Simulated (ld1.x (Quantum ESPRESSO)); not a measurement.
## Scattering properties, RRKJ potential for Cr

```
Element                 : Cr
Generator               : ld1.x (Quantum ESPRESSO) 7.5
Type                    : norm-conserving RRKJ (Kleinman–Bylander form)
Functional              : LDA (PZ)
Relativity              : scalar-relativistic
Frozen core             : [Ar]
Valence charge          : 6
Reference configuration : 3d6 4s0 4p0
Partial waves           : 4p (bound, empty): rc 3.95 bohr; 3d (bound): rc 1.85 bohr; 4s (bound, empty): rc 2.45 bohr
Local potential         : the s channel
Core correction         : a·sin(br)/r model core, default radius (core density twice the valence density)
rho0                    : 0.005
```

The phase is arctan(r·u′/u) with u = r·R(r), unwrapped; energies in Ry, scanned from -2 to 5 Ry. A pole is an energy at which the radial function vanishes at the test radius. The pseudo phase is shifted by a multiple of π to meet the all-electron one at the reference energy, and phase errors are pseudo minus all-electron; the curves can meet again beyond the range given. Levels narrower than the energy grid can be missing from the lists of poles.

| channel | radius (bohr) | reference energy (Ry) | poles, all-electron | poles, pseudo | unbroken range about the reference energy with phases within 0.05 rad | phase error 1 Ry above the reference energy (rad) |
| --- | --- | --- | --- | --- | --- | --- |
| s | 4.28 | -0.28 | 0.05, 2.63 | 0.05, 2.43 | below 0.9 | -0.016 |
| p | 4.28 | -0.07 | 0.53, 3.20 | 0.53, 3.12 | below 1.5 | -0.004 |
| d | 4.28 | -0.11 | -0.07, 1.46, 4.21 | -0.07, 1.64 | below 0.3 | +0.088 |

Phases in the p channel:

```json
{"E (Ry)": "-2.00", "all-electron": "1.397", "pseudo": "1.397"}
{"E (Ry)": "-1.76", "all-electron": "1.384", "pseudo": "1.384"}
{"E (Ry)": "-1.52", "all-electron": "1.368", "pseudo": "1.368"}
{"E (Ry)": "-1.28", "all-electron": "1.346", "pseudo": "1.346"}
{"E (Ry)": "-1.04", "all-electron": "1.316", "pseudo": "1.316"}
{"E (Ry)": "-0.80", "all-electron": "1.270", "pseudo": "1.270"}
{"E (Ry)": "-0.56", "all-electron": "1.186", "pseudo": "1.186"}
{"E (Ry)": "-0.32", "all-electron": "0.980", "pseudo": "0.980"}
{"E (Ry)": "-0.08", "all-electron": "0.056", "pseudo": "0.056"}
{"E (Ry)": "0.16", "all-electron": "-1.214", "pseudo": "-1.214"}
{"E (Ry)": "0.40", "all-electron": "-1.498", "pseudo": "-1.499"}
{"E (Ry)": "0.64", "all-electron": "-1.618", "pseudo": "-1.619"}
{"E (Ry)": "0.88", "all-electron": "-1.707", "pseudo": "-1.710"}
{"E (Ry)": "1.12", "all-electron": "-1.812", "pseudo": "-1.819"}
{"E (Ry)": "1.36", "all-electron": "-2.008", "pseudo": "-2.032"}
{"E (Ry)": "1.60", "all-electron": "-2.670", "pseudo": "-2.804"}
{"E (Ry)": "1.84", "all-electron": "-4.006", "pseudo": "-4.090"}
{"E (Ry)": "2.08", "all-electron": "-4.407", "pseudo": "-4.435"}
{"E (Ry)": "2.32", "all-electron": "-4.543", "pseudo": "-4.559"}
{"E (Ry)": "2.56", "all-electron": "-4.614", "pseudo": "-4.625"}
{"E (Ry)": "2.80", "all-electron": "-4.659", "pseudo": "-4.669"}
{"E (Ry)": "3.04", "all-electron": "-4.693", "pseudo": "-4.702"}
{"E (Ry)": "3.28", "all-electron": "-4.722", "pseudo": "-4.731"}
{"E (Ry)": "3.52", "all-electron": "-4.749", "pseudo": "-4.759"}
{"E (Ry)": "3.76", "all-electron": "-4.777", "pseudo": "-4.790"}
{"E (Ry)": "4.00", "all-electron": "-4.810", "pseudo": "-4.827"}
{"E (Ry)": "4.24", "all-electron": "-4.853", "pseudo": "-4.880"}
{"E (Ry)": "4.48", "all-electron": "-4.922", "pseudo": "-4.973"}
{"E (Ry)": "4.72", "all-electron": "-5.066", "pseudo": "-5.202"}
{"E (Ry)": "4.96", "all-electron": "-5.557", "pseudo": "-6.187"}
```

Cost: the calculation behind this took 2.9 s on one thread (processor not recorded).
